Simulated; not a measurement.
Problem. All-electron atom: Po in [Hg] 6p4 (the NIST ground configuration). Method: scalar-relativistic Kohn-Sham, PBEsol, spin-polarised, spherical densities, finite nucleus; open shells are filled with parallel spins first (spin-orbit coupling, left out, can overturn this in heavy ions); Fermi nuclear charge, rms radius 5.5628 fm; computed with a radial shooting solver on a logarithmic mesh with Libxc functionals. Some entries of the table are withheld. Estimate them.

orbital,occ.,eigenvalue (hartree),<r^2> (bohr^2),r(max) (bohr)
1s up,1,-3424.264,0.0003358,0.009484
1s down,1,-3424.263,0.0003358,0.009484
2s up,1,-618.0931,0.005077,0.05527
2s down,1,-618.0927,0.005077,0.05527
2p up,3,-527.5433,0.004360,0.04623
2p down,3,-527.5426,0.004360,0.04623
3s up,1,-150.0076,0.03260,0.1559
3s down,1,-150.0070,0.03260,0.1559
3p up,3,-124.2150,0.03397,0.1565
3p down,3,-124.2142,0.03397,0.1565
3d up,5,-98.63418,0.02815,0.1275
3d down,5,-98.63353,0.02815,0.1275
4s up,1,-34.86830,0.1547,0.3497
4s down,1,-34.86724,0.1546,0.3497
4p up,3,-26.41425,0.1777,0.3697
4p down,3,-26.41311,0.1777,0.3697
4d up,5,-16.85648,0.1980,0.3749
4d down,5,-16.85520,0.1980,0.3749
4f up,7,-6.36189,0.2191,0.3344
4f down,7,-6.36045,0.2190,0.3344
5s up,1,-6.30999,0.7332,0.7528
5s down,1,-6.30703,0.7331,0.7529
5p up,3,-3.89938,0.9550,0.8392
5p down,3,-3.89641,0.9539,0.8393
5d up,5,-1.22110,(1),0.9980
5d down,5,-1.21339,(2),0.9974
6s up,1,-0.63781,4.798,1.794
6s down,1,-0.60031,4.732,1.778
6p up,3,-0.22512,8.960,2.305
6p down,1,-0.18169,9.362,2.292

Solution. 
(1) 5d up <r^2> (bohr^2): 1.602
(2) 5d down <r^2> (bohr^2): 1.583

Time and hardware: the run behind this needed 0.37 s on one thread (processor not recorded).
